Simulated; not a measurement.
Valence configurations of Cn I (all share [Rn]). Calculated with a radial shooting solver on a logarithmic mesh with Libxc functionals: Dirac Kohn-Sham, PBE, spin-unpolarised, spherical densities, point nucleus; open shells fill j = l - 1/2 first. Energies are relative to 5f14 6d10 7s2; eigenvalues in eV.

valence                E (eV)  e(5f5/2)  e(5f7/2)  e(6d3/2)  e(6d5/2)  e(7p1/2)
5f14 6d10 7s2           0.000   -74.884   -68.579   -10.075    -6.911         -
5f14 6d10 7s1 7p1       6.914   -76.250   -69.944   -11.310    -8.094    -3.420
5f13 6d10 7s1 7p2      77.637   -85.795   -79.335   -14.678   -11.043    -4.367
5f13 6d10 7s2 7p1      70.077   -84.535   -78.075   -13.560    -9.972    -3.745
5f12 6d10 7s2 7p2      148.75   -94.406   -87.790   -17.139   -13.130    -4.743
5f11 6d10 7s2 7p3      240.30   -106.25   -99.475   -22.520   -18.060    -6.899
5f11.5 6d10 7s2 7p2.5  193.21   -100.34   -93.645   -19.859   -15.624    -5.857
5f11.5 6d10 7s1 7p3.5  205.98   -103.07   -96.373   -22.364   -18.054    -7.402
5f9 6d10 7s2 7p5       455.31   -130.02   -122.92   -33.017   -27.669   -10.756
5f14 6d9.5 7s2 7p0.5    2.240   -76.379   -70.072   -11.219    -7.976    -3.221

A standard periodic table (an extrapolation for this element) lists [Rn] 5f14 6d10 7s2 as the ground configuration; this level of theory agrees among the configurations tried. The energies are those of spherical spin-averaged densities, not of single terms.

Timing: 10 timed runs behind this needed 0.21 to 0.24 s of wall time each (median 0.23 s), on one thread (processor not recorded).
